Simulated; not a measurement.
Reactions of Cl3HHfO, SMILES `[OH][Hf]([Cl])([Cl])[Cl]`.

Isolated molecules relaxed with PBE0-D4/def2-TZVP; ΔE leaves out vibrations. CBS: MP2 limit from def2 TZ/QZ plus the TZ coupled-cluster correction, frozen cores. This one scheme is used for every species. Functionals use def2-TZVPP. B3LYP here is the variant with VWN-RPA as its local correlation; programs differ in this. def2 core potentials past Kr. For Br, Ge, Hf, I, Sn outer-core shells are correlated without core-valence functions, which leaves a few kJ/mol of doubt a bond. Scalar relativity is left out up to krypton. One conformer a species, not always the lowest.

```json
{"reaction": "`[OH][Hf]([Cl])([Cl])[Cl]` + `[BH2][SnH2][C]#C` → `C#[C][Hf]([Cl])([Cl])[Cl]` + `[BH2][SnH2][OH]`", "B3LYP-D4 (kJ/mol)": "111", "B2PLYP (kJ/mol)": "114", "LDA (SPW92) (kJ/mol)": "120"}
{"reaction": "`[OH][Hf]([Cl])([Cl])[Cl]` + `CNB(F)F` → `C[NH][Hf]([OH])([Cl])[Cl]` + `FB(F)Cl`", "B3LYP-D4 (kJ/mol)": "135", "B2PLYP (kJ/mol)": "135", "LDA (SPW92) (kJ/mol)": "135"}
{"reaction": "`[OH][Hf]([Cl])([Cl])[Cl]` + HI → `[OH][Hf]([Cl])([Cl])[I]` + HCl", "B3LYP-D4 (kJ/mol)": "15", "B2PLYP (kJ/mol)": "13", "LDA (SPW92) (kJ/mol)": "12"}
{"reaction": "`[OH][Hf]([Cl])([Cl])[Cl]` + HBr → `[Cl][Hf]([Cl])([Cl])[Br]` + H₂O", "B3LYP-D4 (kJ/mol)": "-13", "B2PLYP (kJ/mol)": "-14", "LDA (SPW92) (kJ/mol)": "-11"}
{"reaction": "`[OH][Hf]([Cl])([Cl])[Cl]` + `[OH][Ge][SH]` → `[SH][Hf]([Cl])([Cl])[Cl]` + `[OH][Ge][OH]`", "B3LYP-D4 (kJ/mol)": "66", "B2PLYP (kJ/mol)": "62", "LDA (SPW92) (kJ/mol)": "65"}
```

Q: Give the CCSD(T)/CBS values in the same order. (An estimate is asked.)

A: the program gave: 115, 134, 8, -22, 61 kJ/mol.

Largest T1 diagnostic: 0.015, for `[OH][Ge][SH]`.

Wall times of runs on species here (2 to 11 atoms): PBE0-D4/def2-TZVPP single point (16 runs), 0.2 to 6.5 s each on 2 to 4 threads, plus one NVIDIA H100 GPU for one of the runs; PBE0-D4/def2-TZVP vibrational analysis (16 runs), 0.8 s to 2.9 min each on 2 to 4 threads, plus one NVIDIA H100 GPU for one of the runs. They ran on various AMD EPYC, Arm Neoverse and Intel Xeon processors (where recorded). Some hosts and some GPUs were shared, and the program was a development build.
